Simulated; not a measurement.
Values are calculated unless marked as measured or tabulated.
Es II, 98 electrons, occupied as [Rn] 5f11 7s1.

Code: a radial shooting solver on a logarithmic mesh with Libxc functionals. Model: scalar-relativistic Kohn-Sham, PBE, spin-polarised, spherical densities, point nucleus; open shells are filled with parallel spins first (spin-orbit coupling, left out, can overturn this in heavy ions).

Energy parts (Ry):
| part | energy |
|---|---|
| total | -67661.6762 |
| kinetic | 82664.8275 |
| electron-nucleus | -174105.5594 |
| Hartree | 24859.9447 |
| exchange-correlation | -1080.8890 |

Orbitals (lengths in bohr, moments of r in powers of bohr; <r^-3> diverges for s and p1/2):
orbital  occ.  eigenvalue (Ry)  <r^-3>       <r^4>
1s up       1        -10244.43       -   1.300e-07
1s down     1        -10244.43       -   1.300e-07
2s up       1        -1971.667       -  0.00001715
2s down     1        -1971.665       -  0.00001715
2p up       3        -1588.116   65430  0.00001707
2p down     3        -1588.115   65430  0.00001707
3s up       1        -509.5068       -   0.0006040
3s down     1        -509.4774       -   0.0006040
3p up       3        -404.9654   16340   0.0007704
3p down     3        -404.9340   16340   0.0007704
3d up       5        -325.2181    1685   0.0006016
3d down     5        -325.1933    1685   0.0006016
4s up       1        -135.5032       -     0.01176
4s down     1        -135.4842       -     0.01176
4p up       3        -101.5099    4468     0.01710
4p down     3        -101.4942    4467     0.01709
4d up       5        -71.13597   426.0     0.02104
4d down     5        -71.11837   425.9     0.02103
4f up       7        -40.22585   97.98     0.02165
4f down     7        -40.19764   97.97     0.02162
5s up       1        -31.36984       -      0.1938
5s down     1        -31.28181       -      0.1931
5p up       3        -20.53838    1140      0.3302
5p down     3        -20.42537    1145      0.3288
5d up       5        -10.21168   90.97      0.6413
5d down     5        -10.07972   91.36      0.6401
6s up       1         -4.82341       -       4.765
6s down     1         -4.70428       -       4.839
6p up       3         -2.33787   168.1       13.71
6p down     3         -2.24596   164.9       13.98
5f up       7         -0.88242   10.51       6.462
5f down     4         -0.75334   10.39       7.092
7s up       1         -0.72361       -       286.6
7s down     0         -0.65047       -       283.7

The highest occupied level is 7s up at -9.845 eV. For comparison, the ionisation energy in NIST's Atomic Spectra Database is 12.2 eV (semi-empirical). In exact Kohn-Sham theory the highest level is minus the ionisation energy, but local and semilocal functionals leave it too shallow, through self-interaction and a potential that decays too fast; potentials with the right tail come closer. Spin moment in Bohr magnetons: 4. The density falls to 0.001 e/bohr^3 at r = 4.36 bohr.

Run time: the calculation behind this took 0.43 s of wall time on one thread (processor not recorded).
